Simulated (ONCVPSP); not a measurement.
Pseudopotential generation for Pr (Z = 59): ONCV, PBE, scalar-relativistic.

Input for ONCVPSP 4.0.1:

```
# ATOM AND REFERENCE CONFIGURATION
# atsym  z   nc   nv     iexc    psfile
  Pr 59.00   10    4        4      upf
#
#   n    l    f
    1    0    2.00
    2    0    2.00
    2    1    6.00
    3    0    2.00
    3    1    6.00
    3    2   10.00
    4    0    2.00
    4    1    6.00
    4    2   10.00
    5    0    2.00
    4    3    3.00
    5    1    6.00
    5    2    0.50
    6    0    1.50
#
# PSEUDOPOTENTIAL AND OPTIMIZATION
# lmax
    3
#
#   l,   rc,      ep,       ncon, nbas, qcut
    0    4.00    0.00    3    6    1.70
    1    2.95    0.00    4    7    5.50
    2    2.75    0.00    5    8    3.50
    3    0.95    0.00    4    8   19.80
#
# LOCAL POTENTIAL
# lloc, lpopt,  rc(5),   dvloc0
    4    5    0.65    0.00
#
# VANDERBILT-KLEINMAN-BYLANDER PROJECTORs
# l, nproj, debl
    0    2    2.60
    1    2    0.90
    2    2    2.90
    3    2    2.50
#
# MODEL CORE CHARGE
# icmod, fcfact, rcfact
    1    0.30    0.00
#
# LOG DERIVATIVE ANALYSIS
# epsh1, epsh2, depsh
   -2.00    5.00    0.02
#
# OUTPUT GRID
# rlmax, drl
    6.00    0.01
#
# TEST CONFIGURATIONS
# ncnf
    4
# nvcnf
#   n    l    f
    4
    4    3    3.00
    5    1    6.00
    5    2    0.00
    6    0    2.00
#
    4
    4    3    3.00
    5    1    6.00
    5    2    0.00
    6    0    1.00
#
    4
    4    3    3.00
    5    1    6.00
    5    2    0.00
    6    0    0.00
#
    4
    4    3    3.00
    5    1    6.00
    5    2    1.00
    6    0    0.00
#
```

Command:

```bash
oncvpsp.x < Pr.dat > Pr.out
```

Output (shortened: citation, most of the input echo, consistency checks and plot data are left out):

```
ONCVPSP  (Optimized Norm-Conservinng Vanderbilt PSeudopotential)
scalar-relativistic version 4.0.1

sratom123: lschfb convergence ERROR n,l,iter=   4   3   4
```

The run stopped because the all-electron bound-state solver failed for one shell.

The run took about 0.07 s on one core of a shared server CPU.
